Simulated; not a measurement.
Input (CCSD(T)/STO-3G):

Input:
```yaml
crystal:
  periodic: [false, false, false]
  atoms:
    - {symbol: O, position_ang: [-0.07521364, -0.05299048, -0.00808962]}
    - {symbol: B, position_ang: [-1.19026898, -0.82928451, -0.07769097]}
    - {symbol: H, position_ang: [-1.64039282, -0.92466256, 1.07404885]}
    - {symbol: B, position_ang: [1.02759830, 0.68983513, -0.07425823]}
    - {symbol: H, position_ang: [0.94226991, 1.87802378, -0.28278872]}
    - {symbol: H, position_ang: [2.11318549, 0.16780952, 0.03320287]}
basis:
  gaussian:
    orbitals: STO-3G
total_charge: -1
magnetization: {spin_polarized: false}
correlation: {method: ccsd_t, electrons: outside_noble_gas}
```

Output:

```
Functional definition: HF
integrals: 0.00 GiB planned
243 factors; integrals over basis functions are off by at most 3.9e-5 eV
mean field: 0.04 GiB planned
mean field evaluation 1: about -3375.0495 eV, gradient 2.2e1 eV
mean field evaluation 2: about -3375.1240 eV, gradient 2.2e1 eV
mean field evaluation 4: about -3377.1716 eV, gradient 2.2e0 eV
mean field evaluation 8: about -3377.1997 eV, gradient 5.1e-2 eV
mean field evaluation 16: about -3377.1366 eV, gradient 5.8e-1 eV
mean field -3377.19974201 eV, -124.1098013706 hartree, gradient 8.0e-7 eV, S^2 0.000000; 0 other end points of the search recorded, 0 dependent functions left out; unrestricted orbitals would lower it
3 core orbitals not correlated
reference -3377.19974201 eV, -124.1098013706 hartree; 8, 8 occupied and 7, 7 virtual orbitals, 243 factors
second order -3.65735814 eV of doubles, -0.00000000 eV of singles
coupled cluster: 0.04 GiB planned
cycle   1  -4.05630793 eV  change   -4.0e-1 eV  update   1.3e-1
cycle   2  -4.47425454 eV  change   -4.2e-1 eV  update   5.7e-2
cycle   3  -4.69271419 eV  change   -2.2e-1 eV  update   4.4e-2
cycle   4  -4.72733861 eV  change   -3.5e-2 eV  update   1.6e-2
cycle   5  -4.72652681 eV  change    8.1e-4 eV  update   9.3e-3
cycle   6  -4.73197018 eV  change   -5.4e-3 eV  update   4.0e-3
cycle   7  -4.72901342 eV  change    3.0e-3 eV  update   1.1e-3
cycle   8  -4.73009774 eV  change   -1.1e-3 eV  update   4.3e-4
cycle   9  -4.73055541 eV  change   -4.6e-4 eV  update   1.8e-4
cycle  10  -4.73026099 eV  change    2.9e-4 eV  update   6.5e-5
cycle  11  -4.73027123 eV  change   -1.0e-5 eV  update   1.7e-5
cycle  12  -4.73027538 eV  change   -4.2e-6 eV  update   6.8e-6
coupled cluster: 0.04 GiB planned
perturbative correction -0.24768220 eV, -0.0091021531 hartree
Total energy: -3382.17769959 eV, -124.2927379377 hartree
```
